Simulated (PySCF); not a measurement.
C₆H₆O, SMILES O1C(CC#C)=CC1. Atoms are numbered in the order given.

```xyz
13

C      2.7910     0.9826    -0.3258
C      1.9675     0.1309    -0.0797
C      0.9691    -0.8992     0.2180
C     -0.4344    -0.3897     0.2161
C     -1.4829    -0.2646     1.0504
C     -2.2202     0.3452    -0.1191
O     -1.0061     0.1477    -0.9217
H      3.5188     1.7400    -0.5468
H      1.0513    -1.7110    -0.5282
H      1.1694    -1.3495     1.2039
H     -1.7025    -0.4860     2.0904
H     -3.0607    -0.2237    -0.5478
H     -2.4689     1.4168    -0.0581
```
Charge 0, spin multiplicity 1.

The structure is a stationary point at B3LYP-D3(BJ)/def2-SVP. The structure was generated by enumeration, and PubChem lists no compound with its InChIKey, so it may never have been made. Other conformers were not sampled.

Vertical ionisation energy (IE) and electron affinity (EA) in eV. Rows of orbital energies are one-electron estimates. Where ΔSCF, EOM or ADC give a negative EA the extra electron is unbound and the value depends on the basis.

| level | IE | EA |
|---|---|---|
| −ε(HOMO), −ε(LUMO), ωB97X/def2-TZVP (PySCF) | 8.96 | -2.49 |
| −ε(HOMO), −ε(LUMO), PBE/def2-TZVP (PySCF) | 5.38 | 0.67 |
